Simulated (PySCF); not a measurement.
Species: C4H10BF2GaO.
Structure used (PBE0-D3(BJ)/def2-SVP), in Å, numbered top down from 1:
```
atom  x, y, z in Å
F1    -1.2683    0.8387    2.3385
B2    -0.8652    1.1985    1.0984
F3    -0.9714    2.5191    0.8099
C4    -1.1959    0.1828   -0.0993
C5    -0.8882   -1.2903    0.2359
C6     0.4566   -1.5563   -0.4542
O7     0.9039   -0.2754   -0.9504
Ga8    1.9952    0.8235    0.4079
C9    -0.3030    0.4411   -1.2991
H10   -2.2579    0.3315   -0.3551
H11   -0.8300   -1.4443    1.3226
H12   -1.6566   -1.9747   -0.1517
H13    1.2458   -1.9433    0.2031
H14    0.3599   -2.2257   -1.3228
H15    0.6495    1.0531    1.3214
H16    2.3926    2.0876   -0.4157
H17    2.9198   -0.2689    1.0400
H18   -0.6822    0.0168   -2.2443
H19   -0.0327    1.4939   -1.4592
```

Level of theory: PBE0-D3(BJ)/def2-SVP geometry optimisation, gas phase (PySCF 2.14.0).

Q: Which atoms are bound to Ga8, and at what distances?

A: 4 atoms: H16 1.560 Å, H17 1.565 Å, H15 1.643 Å, O7 2.060 Å. The nearest atom not counted as bound is H19, at 2.84 Å.

Q: List the angles at Ga8.

A: 
| angle | degrees | distance of the outer atoms (Å) |
| --- | --- | --- |
| H16–Ga8–H17 | 128.9 | 2.82 |
| H15–Ga8–H16 | 112.9 | 2.67 |
| H15–Ga8–H17 | 110.9 | 2.64 |
| O7–Ga8–H16 | 102.7 | 2.84 |
| O7–Ga8–H17 | 101.9 | 2.83 |
| O7–Ga8–H15 | 90.4 | 2.64 |

Q: Describe the arrangement about Ga8 in numbers.

A: Angles from 90.4° to 128.9°; τ4 = (360° − α − β)/141° = 0.84 with α and β the two widest (0 for a square, 1 for a tetrahedron). The Ga–H distances aren't all alike: 1.560 to 1.643 Å.

Q: What are the other bond lengths?

A: F1–B2, B2–F3 1.354 Å; B2–C4 1.605 Å; C4–C5 1.542 Å; C5–C6 1.535 Å; C6–O7 1.445 Å; O7–C9 1.446 Å; C4–C9 1.518 Å. (A selection.)

Q: Give some angles away from the centre.

A: F1–B2–F3 115.5°, F1–B2–C4 117.0°, F3–B2–C4 116.2°, B2–C4–C5 113.7°, B2–C4–C9 111.2°, C5–C4–C9 102.5°, C4–C5–C6 104.0°, C5–C6–O7 105.8°, C6–O7–Ga8 114.2°, C6–O7–C9 105.3°.

Q: What are the rotational constants (commonest isotopes, rigid rotor)?

A: A = 1362, B = 1027, C = 769.1 MHz: an asymmetric top.

Point group: C1 (no symmetry element, even within 0.4 Å). Charge 0, singlet. No frequency check.

On one thread of an Arm Neoverse V2, on a shared host, this took 17 min and 0.94 GiB of memory at its peak. This is the geometry optimisation.

One conformer stands for the species.
